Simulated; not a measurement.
Total energies of GaCl2(CN) (GaCNCl2) from the program at PBE0-D4/def2-TZVP, gas phase (1 Eh = 27.2114 eV = 2625.5 kJ/mol). The reference geometry is relaxed at PBE-D4/def2-SVP.

Cartesian coordinates in Å:
```
Ga -0.2077 -0.3491 0.4105
Cl 1.0942 -1.7013 1.4234
Cl -2.2787 -0.2905 0.9168
C 0.4851 0.8158 -0.9578
N 0.9071 1.5251 -1.7929
```

| state | geometry | energy (Eh) |
| --- | --- | --- |
| charge 0 singlet | reference | -2937.61394 |
| charge 1 doublet | reference | -2937.17769 |
| free Ga atom (doublet) | – | -1924.55212 |
| free Cl atom (doublet) | – | -459.99739 |
| free C atom (triplet) | – | -37.80537 |
| free N atom (quartet) | – | -54.54382 |

Question: Work out the vertical ionisation energy to the doublet.

Answer: E(charge 1 doublet) − E(charge 0 singlet) = -2937.17769 − (-2937.61394) = 0.43625 Eh = 11.87 eV. For comparison, −ε of the highest occupied level is 9.81 eV at this level, 2.06 eV less.

Question: What is the binding energy per atom against free atoms?

Answer: Atoms: 1 × (-1924.55212) + 2 × (-459.99739) + 1 × (-37.80537) + 1 × (-54.54382) = -2936.89609 Eh. Binding: -2936.89609 − (-2937.61394) = 0.71785 Eh = 19.53 eV, or 3.91 eV for each of 5 atoms (no zero-point energy, no counterpoise term).

Time and hardware: of two timed runs behind this (PBE0-D4/def2-TZVP single point; inputs of 5 atoms), the shorter took 1.7 s of wall time and the longer 6 s, on 4 threads of Intel Xeon Platinum 8488C. Launch command: `dft run in.yaml --threads 4 --pin off --events-out ev --progress --plain --max-ram 3916MiB`. The hosts were shared with other jobs. The program was a development build.
